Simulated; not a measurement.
Polarisability of neutral seaborgium, [Rn] 5f14 6d4 7s2, at imaginary frequency. All-electron calculation, scalar-relativistic Kohn-Sham, LB94 model potential, spin-unpolarised, spherical densities, finite nucleus; Fermi nuclear charge, rms radius 5.97 fm (estimated from 0.836 A^(1/3) + 0.57 fm). Program: a radial shooting solver on a logarithmic mesh with Libxc functionals. Response by self-consistent Sternheimer equations with the Hartree and adiabatic LDA kernel, the relativistic mass of each level held fixed and spin-orbit coupling left out.

| w (hartree) | alpha1(iw) (bohr^3) |
|---|---|
| 0.00266 | 50.70 |
| 0.0143 | 50.53 |
| 0.0360 | 49.63 |
| 0.0697 | 47.07 |
| 0.118 | 42.12 |
| 0.186 | 35.03 |
| 0.280 | 26.96 |
| 0.413 | 19.33 |
| 0.605 | 13.08 |
| 0.892 | 8.423 |
| 1.35 | 5.153 |
| 2.12 | 2.931 |
| 3.59 | 1.473 |
| 6.94 | 0.5778 |
| 17.5 | 0.1307 |

Static values: alpha1 = 50.70 bohr^3 (7.513 angstrom^3; uncoupled 103.2). C6 = 621.6, triple-dipole C9 = 21420 atomic units. One-pole (London) frequency 4 C6 / (3 alpha1^2) = 0.322 hartree, against 0.301 for minus the highest occupied eigenvalue. Recommended static value: 40 bohr^3 (Schwerdtfeger and Nagle, 2023 table).

Beside tabulated values, note that spin-unpolarised runs miss the spin-polarisation part of the exchange energy of open shells.

The calculation behind this took 1.4 s of wall time on one thread (processor not recorded).
